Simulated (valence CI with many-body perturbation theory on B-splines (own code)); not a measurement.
Which ion has this spectrum?

A relativistic CI+MBPT calculation for an atom or ion with 33 electrons gives these levels (× 10³ cm⁻¹):

| J | Parity | E | g |
| --- | --- | --- | --- |
| 3/2 | odd | 0.00 | 1.33 |
| 3/2 | even | 2344.6 | 0.78 |
| 5/2 | even | 3709.0 | 1.19 |
| 5/2 | odd | 6208.1 | 0.84 |
| 7/2 | odd | 6647.9 | 1.13 |
| 3/2 | odd | 6786.6 | 1.45 |
| 5/2 | odd | 6858.4 | 1.18 |
| 1/2 | odd | 6954.6 | 0.64 |
| 5/2 | even | 8459.4 | 1.45 |
| 1/2 | even | 8675.3 | 2.00 |
| 3/2 | even | 8687.3 | 1.18 |
| 5/2 | even | 9110.6 | 0.96 |
| 3/2 | even | 9126.2 | 0.88 |
| 1/2 | even | 9126.7 | 0.19 |

The energies are calculated, and their last digits are not significant.

Which is it?
A. Ds77+
B. Cn79+
C. Mt76+
D. Nh80+

A. Ds77+, ground level (4s^2 4p1/2^2 4p3/2) J=3/2.

Cost: the calculation behind this needed 5.4 min of wall time on one thread of Arm Neoverse V1. The host was shared with other jobs, which can slow a run.
